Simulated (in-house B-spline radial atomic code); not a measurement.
Stripping francium of all its electrons. The total binding energy is the sum of the 87 successive ionisation energies. Configuration: [Rn] 7s1. Level of theory: Dirac-Hartree-Fock, average of configuration, Fermi nucleus of rms radius 5.6951 fm; calculated with a B-spline radial code for spherical atoms.

Dirac-Coulomb total energy: -24307.9487 hartree. First-order corrections (hartree): Breit 29.9, self-energy 26.73, vacuum polarisation -5.833, recoil 0.0349.

Question: What total binding energy follows, and how does it compare with the sum of NIST's ionisation energies?

Answer: 660070 eV from the corrected total, against 660205 ± 550 eV from NIST's table (measured, semi-empirical and theoretical entries, uncertainties added in quadrature). The difference, +135 eV, is within about twice the table's uncertainty, so it can't show the correlation energy.

Question: What share of the binding belongs to the last two electrons?

Answer: 35 % by NIST's values (229679.4 eV).

Time and hardware: a run of the calculation behind this took 1.9 s of wall time on one thread (processor not recorded).
